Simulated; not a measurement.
Consider the ligand exchange at a Ge–C bond: `C[CH2][GeH2][Cl]` + H₂S → `[SH][GeH2][Cl]` + `CC`.

Isolated molecules relaxed with PBE0-D4/def2-TZVP; ΔE leaves out vibrations. CCSD(T)/CBS is the MP2 limit (def2-TZVPP, def2-QZVPP) plus CCSD(T) − MP2 in def2-TZVPP, frozen cores. This one scheme is used for every species. Functionals use def2-TZVPP. B3LYP here is the variant with VWN-RPA as its local correlation; programs differ in this. For Ge outer-core shells are correlated without core-valence functions, which leaves a few kJ/mol of doubt a bond. Scalar relativity is left out up to krypton. Each species was taken in one conformer, which may not be the lowest.

| level | ΔE (kJ/mol) | difference from CCSD(T)/CBS |
| --- | --- | --- |
| LDA (SPW92) | -56.5 | -2.5 |
| revPBE-D4 | -61.3 | -7.3 |
| BLYP-D4 | -61.4 | -7.4 |
| B97M-V | -64.3 | -10.3 |
| ωB97X-V | -57.7 | -3.7 |
| ωB97M-V | -57.7 | -3.7 |
| B2PLYP | -61.9 | -7.9 |
| PBE-QIDH | -60.6 | -6.6 |
| revPBE | -67.4 | -13.4 |
| BLYP | -66.4 | -12.4 |
| B3LYP | -65.3 | -11.3 |
| r2SCANh | -63.9 | -9.9 |
| CAM-B3LYP | -60.6 | -6.6 |
| HF/def2-TZVPP | -66.9 | -12.9 |
| HF/def2-QZVPP | -67.1 | -13.1 |
| MP2/CBS(def2) | -55.5 | -1.5 |
| CCSD(T)/CBS | -54.0 | 0 |

Largest T1 diagnostic among the species: 0.010.

In def2-TZVPP, CCSD(T) changes the Hartree–Fock value by +13.0 kJ/mol (the triples alone add +0.1 kJ/mol) and MP2 changes it by +11.5 kJ/mol. The D4 term adds +3.9 kJ/mol with B3LYP and +2.4 kJ/mol with PBE0; it sums over pairs of atoms, weighted by their polarisabilities, and B3LYP, whose exchange is more repulsive, gets the larger term. Leaving LDA and LC-ωPBE aside and taking each functional with its dispersion term where it has one, the values spread over 6.7 kJ/mol, from B97M-V to ωB97M-V. LDA lies +8.2 kJ/mol from PBE without D4.

CCSD(T)/CBS has its own doubt, a few kJ/mol and more with outer-core shells, so smaller differences from it don't rank the levels.

Wall times of runs on species here (3 to 11 atoms): BLYP-D4/def2-TZVPP single point (4 runs), 0.2 to 1.9 s each on 2 to 4 threads; PBE-D4/def2-TZVPP single point (4 runs), 0.2 to 2.2 s each on 2 to 4 threads; B97M-V/def2-TZVPP single point (4 runs), 0.55 to 8.5 s each on 2 to 4 threads; wB97M-V/def2-TZVPP single point (4 runs), 0.7 to 11 s each on 2 to 4 threads; CCSD(T)/def2-TZVPP single point (4 runs), 0.3 s to 2.5 min each on 2 to 4 threads; CCSD(T)/def2-QZVPP single point (2 runs), 8 s to 4.8 min each on 2 threads. The processor wasn't recorded. The program was a development build.
